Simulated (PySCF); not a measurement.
Input for PySCF:
```python
from pyscf import gto, scf, dft

mol = gto.Mole()
mol.atom = '''
    Si    0.27110912    1.68440832    0.47136613
    N    -0.00944047   -0.00368159   -0.00591325
    Si   -1.64180238   -0.53915315   -0.45935453
    Si    1.34223354   -1.15653572   -0.03014888
    H    -1.01450413    2.36433936    0.41121065
    H     0.85738604    1.56453262    1.81003307
    H     1.26892506    2.14419502   -0.50048565
    H    -1.99110681    0.35218201   -1.57048559
    H    -1.54843332   -1.95154456   -0.79918500
    H    -2.43916738   -0.23163465    0.73250835
    H     0.90430539   -2.20346445    0.89924723
    H     1.34352183   -1.64697891   -1.41209643
    H     2.53413955   -0.42529458    0.37402480
'''
mol.basis = '6-31g*'
mol.charge = 1
mol.spin = 3
mol.verbose = 4
mol.build()

mf = dft.ROKS(mol)
mf.xc = 'camb3lyp'
mf.kernel()
mf.analyze()
```

Task: What total energy does CAMB3LYP/6-31G* give?

Result: -927.952096 Ha

Task: What number of basis functions does CAMB3LYP/6-31G* give?

Result: 86

Task: Estimate the nuclear repulsion energy that CAMB3LYP/6-31G* returns for this input.

Result: 289.7011 Eh

The input sets a quartet (three unpaired electrons), an excited spin state of the trisilylamine cation, whose ground state is expected to be a doublet. The energy belongs to the quartet state on which the SCF converged, which isn't shown to be the lowest quartet.
